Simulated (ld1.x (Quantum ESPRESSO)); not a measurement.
# Pseudopotential generation for silicon (Si): PAW, LDA (PZ), scalar-relativistic.

```
Element                 : Si (Z = 14)
Generator               : ld1.x (Quantum ESPRESSO) 7.5
Type                    : PAW
Functional              : LDA (PZ)
Relativity              : scalar-relativistic
Frozen core             : [Ne]
Valence charge          : 4
Reference configuration : 3s2 3p2
Partial waves           : 3s (bound): rcut 1.25, rcutus 1.35 bohr; 3s channel at 1.2 Ry: rcut 1.25, rcutus 1.35 bohr; 3p (bound): rcut 1.55, rcutus 1.85 bohr; 3p channel at 0.05 Ry: rcut 1.55, rcutus 1.85 bohr
Local potential         : all-electron potential smoothed inside 1.00 bohr (lloc = -1)
Core correction         : Bessel-smoothed model core, default radius (core density twice the valence density)
Augmentation charge     : PSQ, inside the norm-conserving radii
```

All-electron outer shells of the reference configuration (LDA (PZ), scalar-relativistic, ld1.x):

```
shell  level (eV)  outermost node (bohr)  outermost maximum (bohr)
   2s     -138.73                   0.15                      0.45
   2p      -95.60                      –                      0.39
   3s      -10.88                   0.72                      1.77
   3p       -4.17                   0.72                      2.14
```

Question: Is a potential produced?

Answer: No. ld1.x (Quantum ESPRESSO) 7.5 stopped with "new_paw_hamiltonian: negative rho": the spherical valence density built from the smooth waves and the augmentation charge turned negative at some radius.

Time and hardware: the calculation behind this lasted 0.09 s of wall time on one thread (processor not recorded).
